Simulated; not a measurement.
Results of a calculation; reference values are marked as such.
All-electron atom: Pt in [Xe] 4f14 5d9 6s1. Code: a radial shooting solver on a logarithmic mesh with Libxc functionals. Model: scalar-relativistic Kohn-Sham, PBE, spin-polarised, spherical densities, point nucleus; open shells are filled with parallel spins first (spin-orbit coupling, left out, can overturn this in heavy ions).

Unscreened Slater integrals over Kohn-Sham orbitals (cm^-1). They are taken over the spin-up orbitals.

integral    value
F0(6s,6s)   68445
F0(6s,5d)   81473
G2(6s,5d)   20945
F0(6s,5p)   86701
G1(6s,5p)  5570.8
F0(6s,4f)   90848
G3(6s,4f)  2057.6
F0(5d,5d)  117890
F2(5d,5d)   59118
F4(5d,5d)   38488
F0(5d,5p)  139510
F2(5d,5p)   66017
G1(5d,5p)   77814
G3(5d,5p)   47810
F0(5d,4f)  156680
F2(5d,4f)   33945
F4(5d,4f)   15460
G1(5d,4f)   10922
G3(5d,4f)   10185
G5(5d,4f)  8120.0
F0(5p,5p)  178640
F2(5p,5p)   96096
F0(5p,4f)  220430
F2(5p,4f)   68308
G2(5p,4f)   26415
G4(5p,4f)   22201
F0(4f,4f)  389350
F2(4f,4f)  192540
F4(4f,4f)  122420
F6(4f,4f)   88555

Derived for the open shells (J is the average intra-shell exchange parameter used in DFT+U). 5d: Racah B = F2/49 - 5 F4/441 = 770.1 cm^-1, C = 35 F4/441 = 3055 cm^-1, C/B = 3.97, F4/F2 = 0.651, J = (F2 + F4)/14 = 6972 cm^-1.

Run time: the run behind this needed 0.51 s on one thread (processor not recorded).
